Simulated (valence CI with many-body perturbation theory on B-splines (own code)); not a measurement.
**Mc33+: calculated level list**

Level of theory: configuration interaction combined with many-body perturbation theory (CI+MBPT): four valence electrons over a frozen Dirac-Fock core [Xe] 4f14 5d10, a basis of 7 s, 7 p, 7 d, 7 f, 4 g, 2 h functions for each j, with the one-electron correlation potential Σ1, the two-electron term Σ2, the three-electron term Σ3, Breit, model QED; selected CI, second order for the rest, scaled by the run's own slope (own B-spline code, finite nucleus).

No measured spectrum was set against this ion. As an estimate, large intervals hold to a few tenths of a per cent, small ones and those within an open d or f shell to about a per cent. The start configuration was taken from a lighter ion of the sequence.

Levels 136 to 180 of 193, with energies above the lowest level, (5f5/2^4) J=4. "Leading %" is the weight of the configuration and term that name the level; weights of strongly mixed levels are sums over their largest components and can fall short. In the jj column 3d3/2^4 stands for four electrons in 3d with j = 3/2. Lifetimes count E1, E2, E3, M1 and M2 decay at the calculated energies, and are blank where another channel may lead or the interval is too uncertain; long ones can be off by a factor of two.

| No. | Configuration | Term | J | E (eV) | Leading % | Leading jj | Lifetime |
| --- | --- | --- | --- | --- | --- | --- | --- |
| 136 | 5f3 6s | 5G° | 5 | 40.348 | 34 | 5f5/2 5f7/2^2 6s (94 %) | 959 ns |
| 137 | 5f4 | 3P | 0 | 40.425 | 67 | 5f5/2 5f7/2^3 (48 %) | 31.7 μs |
| 138 | 5f3 6s | 3I° | 7 | 40.684 | 45 | 5f5/2 5f7/2^2 6s (96 %) | 1.27 μs |
| 139 | 5f3 6s | 3S° | 1 | 40.788 | 35 | 5f5/2 5f7/2^2 6s (98 %) | 2.55 μs |
| 140 | 5f2 6s2 | 3F | 2 | 41.241 | 38 | 5f5/2^2 6s^2 (62 %) | 1.21 μs |
| 141 | 5f3 6s | 1H° | 5 | 41.241 | 38 | 5f5/2 5f7/2^2 6s (89 %) | 617 ns |
| 142 | 5f3 6s | 3P° | 0 | 41.357 | 69 | 5f5/2 5f7/2^2 6s (100 %) | 807 ns |
| 143 | 5f4 | 3K | 8 | 41.413 | 48 | 5f7/2^4 (96 %) | 32.1 μs |
| 144 | 5f3 6s | 3D° | 3 | 41.542 | 42 | 5f5/2 5f7/2^2 6s (94 %) | 895 ns |
| 145 | 5f3 6s | 3I° | 6 | 41.696 | 38 | 5f5/2 5f7/2^2 6s (96 %) | 2.22 μs |
| 146 | 5f3 6s | 3G° | 4 | 42.184 | 33 | 5f5/2 5f7/2^2 6s (94 %) | 892 ns |
| 147 | 5f3 6s | 1D° | 2 | 42.248 | 44 | 5f5/2 5f7/2^2 6s (96 %) | 568 ns |
| 148 | 5f3 6s | 1P° | 1 | 42.407 | 26 | 5f5/2 5f7/2^2 6s (98 %) | 676 ns |
| 149 | 5f3 6s | 3I° | 7 | 42.481 | 82 | 5f5/2 5f7/2^2 6s (99 %) | 1.57 μs |
| 150 | 5f3 6s | 3L° | 9 | 42.814 | 100 | 5f5/2 5f7/2^2 6s (100 %) | 1.76 μs |
| 151 | 5f3 6s | 5D° | 2 | 42.850 | 36 | 5f5/2 5f7/2^2 6s (97 %) | 1.00 μs |
| 152 | 5f4 | 1G | 4 | 42.967 | 63 | 5f5/2 5f7/2^3 (63 %) | 15.9 μs |
| 153 | 5f3 6s | 3G° | 5 | 43.243 | 34 | 5f5/2 5f7/2^2 6s (98 %) | 947 ns |
| 154 | 5f4 | 3F | 3 | 43.269 | 63 | 5f5/2 5f7/2^3 (92 %) | 9.90 μs |
| 155 | 5f3 6s | 1I° | 6 | 43.563 | 65 | 5f5/2 5f7/2^2 6s (96 %) | 1.23 μs |
| 156 | 5f4 | 1H | 5 | 43.638 | 41 | 5f5/2 5f7/2^3 (50 %) | 12.1 μs |
| 157 | 5f4 | 1I | 6 | 43.842 | 62 | 5f5/2 5f7/2^3 (90 %) | 8.06 μs |
| 158 | 5f3 6s | 3F° | 3 | 43.925 | 38 | 5f5/2 5f7/2^2 6s (97 %) | 694 ns |
| 159 | 5f3 6s | 3D° | 1 | 43.935 | 74 | 5f5/2 5f7/2^2 6s (96 %) | 486 ns |
| 160 | 5f3 6s | 1L° | 8 | 44.059 | 60 | 5f5/2 5f7/2^2 6s (97 %) | 1.09 μs |
| 161 | 5f4 | 1D | 2 | 44.101 | 33 | 5f7/2^4 (90 %) | 11.6 μs |
| 162 | 5f3 6s | 3D° | 2 | 44.422 | 42 | 5f5/2 5f7/2^2 6s (96 %) | 419 ns |
| 163 | 5f3 6s | 3F° | 4 | 44.529 | 36 | 5f5/2 5f7/2^2 6s (77 %) | 700 ns |
| 164 | 5f4 | 3P | 1 | 44.993 | 82 | 5f5/2 5f7/2^3 (95 %) | 4.76 μs |
| 165 | 5f4 | 3H | 5 | 45.298 | 39 | 5f5/2 5f7/2^3 (46 %) | 11.5 μs |
| 166 | 5f2 6s2 | 3P | 0 | 45.482 | 43 | 5f5/2^2 6s^2 (55 %) | 2.85 μs |
| 167 | 5f3 6s | 3D° | 3 | 45.928 | 37 | 5f5/2 5f7/2^2 6s (88 %) | 313 ns |
| 168 | 5f3 6s | 3G° | 5 | 45.968 | 73 | 5f5/2 5f7/2^2 6s (90 %) | 519 ns |
| 169 | 5f3 6s | 3G° | 4 | 46.611 | 48 | 5f5/2 5f7/2^2 6s (92 %) | 576 ns |
| 170 | 5f4 | 1D | 2 | 46.616 | 56 | 5f5/2 5f7/2^3 (44 %) | 3.94 μs |
| 171 | 5f3 6s | 1G° | 4 | 47.573 | 54 | 5f5/2 5f7/2^2 6s (89 %) | 378 ns |
| 172 | 5f3 6s | 1F° | 3 | 47.915 | 37 | 5f5/2 5f7/2^2 6s (92 %) | 429 ns |
| 173 | 5f4 | 3H | 6 | 47.997 | 51 | 5f7/2^4 (87 %) | 11.0 μs |
| 174 | 5f4 | 1S | 0 | 48.060 | 42 | 5f5/2^2 5f7/2^2 (35 %) | 2.20 μs |
| 175 | 5f4 | 3F | 4 | 48.330 | 42 | 5f7/2^4 (86 %) | 12.1 μs |
| 176 | 5f3 6s | 3K° | 8 | 48.654 | 52 | 5f7/2^3 6s (88 %) | 1.47 μs |
| 177 | 5f4 | 1G | 4 | 48.818 | 22 | 5f7/2^4 (59 %) | 3.22 μs |
| 178 | 5f2 6s2 | 3H | 5 | 49.141 | 84 | 5f5/2 5f7/2 6s^2 (84 %) | 1.82 μs |
| 179 | 5f2 6s2 | 3F | 3 | 50.148 | 92 | 5f5/2 5f7/2 6s^2 (92 %) | 1.26 μs |
| 180 | 5f3 6s | 3G° | 5 | 50.440 | 50 | 5f7/2^3 6s (91 %) | 960 ns |

Where two levels of one J and parity lie close, their mixing, g and order are uncertain.

Run time: the run behind this took 3 min of wall time on one thread of Intel Xeon at 2.3 GHz. The host was shared with other jobs, which can slow a run.
